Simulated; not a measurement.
Values are calculated unless marked as measured or tabulated.
The nuclear charge of the protactinium ion Pa+ is varied continuously with 90 electrons held in [Rn] 5f2 7s2. Level of theory: Dirac Kohn-Sham, BLYP, spin-unpolarised, spherical densities, finite nucleus; open shells are shared between the two j in proportion to 2j + 1; Fermi nuclear charge, rms radius 5.6995 fm (a radial shooting solver on a logarithmic mesh with Libxc functionals). By the Hellmann-Feynman theorem dE/dZ = E(electron-nucleus)/Z, the electronic potential at the nucleus (averaged over a nucleus of fixed radius).

| Z | E (hartree) | E(electron-nucleus)/Z (hartree) | HOMO | e(HOMO) (eV) | <r> HOMO (bohr) |
|---|---|---|---|---|---|
| 90.5 | -26903.7053 | -763.866 | 5f7/2 | -3.336 | 1.797 |
| 91 | -27287.4719 | -771.205 | 5f7/2 | -8.832 | 1.588 |
| 91.5 | -27674.9173 | -778.584 | 7s1/2 | -13.213 | 3.539 |
| 92 | -28066.0634 | -786.009 | 7s1/2 | -17.119 | 3.347 |

The central difference of E at Z = 91 is -771.212 hartree, to compare with the third column; the second derivative is -14.7 hartree.

Timing: 4 timed runs behind this needed 0.2 to 0.23 s of wall time each, on one thread (processor not recorded).
